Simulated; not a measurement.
Results of a calculation; reference values are marked as such.
Neutral copernicium inside a hard spherical wall (all orbitals vanish at R), configuration held at [Rn] 5f14 6d10 7s2 and not refilled when levels cross. Code: a radial shooting solver on a logarithmic mesh with Libxc functionals. Model: scalar-relativistic Kohn-Sham, LDA (Slater exchange, Perdew-Wang correlation), spin-polarised, spherical densities, point nucleus. Eigenvalues in eV for spin up, with the zero of energy where the potential of the charges vanishes at infinity; a dash marks a level that is unbound or too diffuse for the functional's potential to be trusted. A positive occupied level is held by the wall or, in an anion where self-interaction has pushed it up, behind a barrier. The pressure on the wall is -dE/dV.

R (bohr),E (hartree),kinetic (hartree),e(5f),e(6p),e(7s),e(6d),"e(7p, empty)","e(7d, empty)",pressure (GPa)
free,-47047.1913,63505.750,-72.535,-61.377,-9.725,-8.258,-0.938,-,0
20,-47047.1913,63505.751,-72.535,-61.377,-9.725,-8.258,-0.938,1.015,< 0.0001
8,-47047.1908,63505.757,-72.505,-61.349,-9.700,-8.232,-0.548,4.963,0.0276
6,-47047.1789,63505.876,-72.096,-60.955,-9.353,-7.876,0.826,9.766,1.32
5,-47047.1265,63506.286,-70.975,-59.893,-8.355,-6.920,3.296,15.953,10.1
3.5,-47046.3117,63510.935,-62.625,-52.362,0.355,0.246,19.362,45.763,308
3,-47044.9168,63517.755,-54.160,-45.078,11.148,7.989,37.235,73.449,1160

Timing: 7 timed runs behind this took 0.4 to 0.48 s of wall time each (median 0.43 s), on one thread (processor not recorded).
